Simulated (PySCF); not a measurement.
# Spinor energies of Cm⁸⁴⁺ (curium, charge +84)

Start: [Ne] 3s2. Calculated with PySCF 2.14 in an even-tempered Gaussian basis (17 s from 13 bohr⁻², ratio 2.6; 15 p from 17 bohr⁻², ratio 2.6; 6 d from 17 bohr⁻², ratio 2.8; 4 f from 230 bohr⁻², ratio 2.8): generalised Hartree-Fock with the X2C-1e Hamiltonian and a Gaussian nucleus; spin-orbit coupling (SO) screened by Boettger's factors.

```
spinor shell  electrons  ε, screened SO (eV)  weight of nominal j (screened SO)  rms radius, screened SO (bohr)
       1s1/2          2            -137709.4                              1.000                          0.0143
       2s1/2          2             -32926.3                              1.000                          0.0571
       2p1/2          2             -32157.0                              1.000                          0.0476
       2p3/2          4             -27294.9                              1.000                          0.0572
       3s1/2          2             -13372.0                              1.000                           0.138
```

| quantity | screened SO |
| --- | --- |
| E (hartree) | -21063.99415 |
| M_J | 0 |
| ⟨J²⟩ | 0.000 |
| ⟨L²⟩ | 0.119 |
| ⟨S²⟩ | 0.119 |

Breit and QED terms are absent; they matter most for the inner s and p1/2 levels.

Densities and radii are taken from the X2C orbitals without a picture-change correction, which distorts them close to the nucleus.
